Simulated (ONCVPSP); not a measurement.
# Scattering properties, ONCV potential for rhenium

```json
{
  "Element": "Re",
  "Generator": "ONCVPSP 4.0.1",
  "Type": "optimised norm-conserving Vanderbilt (ONCV)",
  "Functional": "PBE",
  "Relativity": "non-relativistic",
  "Frozen core": "[Kr] 4d10 4f14",
  "Valence charge": "15",
  "Reference configuration": "5s2 5p6 5d5 6s1.75 6p0.25",
  "Partial waves": "5s+6s: rc 1.95 bohr, ncon 4, nbas 9, qcut 8.2 1/bohr, 2 projectors; 5p+6p: rc 1.95 bohr, ncon 5, nbas 9, qcut 6 1/bohr, 2 projectors; 5d: rc 1.65 bohr, ncon 4, nbas 9, qcut 5.7 1/bohr, 3 projectors, debl 2.4 Ha",
  "Local potential": "polynomial inside 1.30 bohr (lpopt 4, dvloc0 0 Ha)",
  "Core correction": "polynomial model core, fcfact 0.7"
}
```

The phase is arctan(r·R′/R) of the radial function R(r), unwrapped; energies in Ha, scanned from -4 to 5 Ha. A pole is an energy at which the radial function vanishes at the test radius. The pseudo phase is shifted by a multiple of π to meet the all-electron one at the reference energy, and phase errors are pseudo minus all-electron; the curves can meet again beyond the range given. Levels narrower than the energy grid can be missing from the lists of poles.

Task: For each channel, where are the poles, and over which energies does the pseudopotential scatter like the atom?

Result:

```tsv
channel	radius (bohr)	reference energy (Ha)	poles, all-electron	poles, pseudo	unbroken range about the reference energy with phases within 0.05 rad	phase error 1 Ha above the reference energy (rad)
s	1.97	-0.19	-2.35, 4.37	-2.35, 4.30	the whole range	-0.001
p	1.97	-0.06	-1.27	-1.27	the whole range	-0.001
d	1.68	-0.26	1.57	1.57	the whole range	-0.000
```

Phases in the d channel:

| E (Ha) | all-electron | pseudo |
| --- | --- | --- |
| -3.98 | 1.264 | 1.264 |
| -3.50 | 1.228 | 1.228 |
| -3.02 | 1.179 | 1.179 |
| -2.54 | 1.105 | 1.105 |
| -2.06 | 0.982 | 0.982 |
| -1.58 | 0.746 | 0.746 |
| -1.10 | 0.220 | 0.220 |
| -0.62 | -0.598 | -0.598 |
| -0.14 | -1.098 | -1.098 |
| 0.34 | -1.327 | -1.327 |
| 0.82 | -1.451 | -1.451 |
| 1.30 | -1.533 | -1.533 |
| 1.78 | -1.596 | -1.596 |
| 2.26 | -1.652 | -1.652 |
| 2.74 | -1.708 | -1.708 |
| 3.22 | -1.772 | -1.772 |
| 3.70 | -1.858 | -1.858 |
| 4.18 | -1.993 | -1.993 |
| 4.66 | -2.252 | -2.252 |

The ONCVPSP run behind this took 5 s of wall time on one thread (processor not recorded).
